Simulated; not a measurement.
Several starts with the same atoms were relaxed. Al(Me)H, drawn as [CH3][AlH]. Multiplicity 2 throughout.

Start A:

```xyz
6

Al    -0.3397    -1.3676    -0.1698
C      0.3694     0.4634     0.2517
H      0.3523     0.6747     1.3281
H     -0.1922     1.2712    -0.2365
H      1.4145     0.5668    -0.0694
H     -1.6042    -1.6086    -1.1042
```
Charge 0, spin multiplicity 2.

Calculation: PBE/def2-TZVP, unrestricted.

```
                                     start                                                                                                   first stationary point  final structure  point group; torsions H6-Al1-C2-H3 (°)  ΔE (kcal/mol)
-  ---------------------------------------  -----------------------------------------------------------------------------------------------------------------------  ---------------  --------------------------------------  -------------
A     torsions set: H6-Al1-C2-H3 = 120 deg  first-order saddle (Cs; mode on H; against the end: another conformation, H–Al–C–H torsions 2/119/123° against 58/180°)       same bonds                                  Cs; 58            0.0
B      torsions set: H6-Al1-C2-H3 = 60 deg                                                                                                                  minimum       same bonds                                  Cs; 58            0.0
C     torsions set: H6-Al1-C2-H3 = -60 deg                                                                                                                  minimum       same bonds                                 Cs; -58            0.0
D       torsions set: H6-Al1-C2-H3 = 0 deg                                                                                                                  minimum       same bonds                                 Cs; -58            0.0
E  reference geometry (rough xTB geometry)                                                                                                                  minimum       same bonds                                  Cs; 58            0.0
F     torsions set: H6-Al1-C2-H3 = 180 deg                                                                                                                  minimum       same bonds                                 Cs; 180            0.0
G      torsions set: H6-Al1-C2-H3 = 90 deg                                                                                                                  minimum       same bonds                                  Cs; 59            0.0
H    flat 2D drawing taken as the geometry                           first-order saddle (Cs; mode on H; against the end: sorted bond angles differing by up to 64°)       same bonds                                 Cs; 180            0.0
```

A symmetric start tends to keep its symmetry and may stop on a saddle point; such points were followed down their imaginary modes. ΔE is the electronic energy of the final structure above the lowest one found. Bonds are judged by distance (1.2 times the sum of covalent radii, 1.32 for bridging hydrogen, 1.5 where pieces are held stiffly; atoms across a flat four-ring of two O, N, S or halogen bridges, and doubly bridged s-block atoms, are not joined). An optimiser finds the nearest stationary point, so a lower structure may exist.
